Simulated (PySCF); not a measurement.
## Computed vibrations of HgF2(C2H4)

HgF2(C2H4) (singlet). PySCF 2.14.0, RKS B3LYP, Hg def2-SVP with ECP60, F def2-SVP, C def2-SVP, H def2-SVP; non-relativistic Hamiltonian with scalar-relativistic core potentials where named; density fitting; no spin-orbit coupling. Central differences of gradients.

```xyz
9

Hg    0.1703    0.2889    0.0000
F     1.9569   -0.4656    0.0000
F    -1.6025    1.0802    0.0000
C    -1.4665   -2.4977    0.6689
C    -1.4665   -2.4977   -0.6689
H    -2.1841   -1.8958    1.2366
H    -0.7596   -3.1047    1.2446
H    -2.1841   -1.8958   -1.2366
H    -0.7596   -3.1047   -1.2446
```

Run from Python with OMP_NUM_THREADS=2. Where DIIS fails, smearing, a level shift and second-order steps follow.
It took 110 s on 2 threads of Arm Neoverse V1, with other jobs on the host.

Problem. What are the harmonic wavenumbers and infrared intensities?

Solution. Modes are labelled in Cs; negative numbers are unstable modes, those under 60 cm⁻¹ near the noise; a finer grid moves soft modes by up to 10 cm⁻¹.
| cm⁻¹ | km/mol | symmetry |
| --- | --- | --- |
| -34 | – | a'' |
| 43 | 0.1 | a' |
| 62 | 0.4 | a'' |
| 81 | 1.5 | a' |
| 172 | 9.8 | a' |
| 178 | 11.5 | a'' |
| 189 | 11.9 | a' |
| 560 | 1.8 | a' |
| 643 | 78.6 | a' |
| 828 | 0.9 | a' |
| 983 | 0.2 | a'' |
| 986 | 115.4 | a' |
| 1061 | 0.0 | a'' |
| 1225 | 0.0 | a'' |
| 1357 | 1.7 | a' |
| 1441 | 8.7 | a'' |
| 1682 | 7.8 | a' |
| 3122 | 3.7 | a'' |
| 3136 | 0.4 | a' |
| 3214 | 0.1 | a'' |
| 3236 | 4.3 | a' |

Problem. Is this a minimum?

Solution. Probably not: 1 unstable, though so soft as to be near the noise; the lowest moves the atoms so:
```
Hg   0.00  0.00  0.00
F    0.00  0.00  0.07
F    0.00  0.00 -0.09
C    0.13 -0.16  0.03
C   -0.13  0.16  0.03
H    0.24 -0.30  0.31
H    0.24 -0.29 -0.25
H   -0.24  0.30  0.31
H   -0.24  0.29 -0.25
```

Some metal–ligand contacts ended over 25 % longer than in the template from which the work began, so those ligands are loosely bound or lost.
